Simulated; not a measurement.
Values are calculated unless marked as measured or tabulated.
Re IX, configuration [Kr] 4d10 4f14 5s2 5p5. Level of theory: Dirac Kohn-Sham, PBEsol, spin-unpolarised, spherical densities, finite nucleus; open shells are shared between the two j in proportion to 2j + 1; Fermi nuclear charge, rms radius 5.3698 fm (a radial shooting solver on a logarithmic mesh with Libxc functionals).

Spin-orbit splittings of the eigenvalues, e(l+1/2) - e(l-1/2), with zeta = 2 splitting/(2l+1) and mean radii in bohr:

| shell | occ. | splitting (eV) | zeta (eV) | <r> j=l-1/2 | <r> j=l+1/2 |
|---|---|---|---|---|---|
| 2p | 6 | 1439 | 959.3 | 0.06247 | 0.07054 |
| 3p | 6 | 312.5 | 208.3 | 0.1870 | 0.2019 |
| 3d | 10 | 67.89 | 27.16 | 0.1765 | 0.1811 |
| 4p | 6 | 73.01 | 48.68 | 0.4449 | 0.4784 |
| 4d | 10 | 13.51 | 5.404 | 0.4929 | 0.5042 |
| 4f | 14 | 2.564 | 0.7327 | 0.5645 | 0.5721 |
| 5p | 5 | 12.93 | 8.622 | 1.071 | 1.145 |
| 5d | 0 | 1.842 | 0.7367 | 1.358 | 1.382 |

Run time: the calculation behind this took 0.16 s on one thread (processor not recorded).
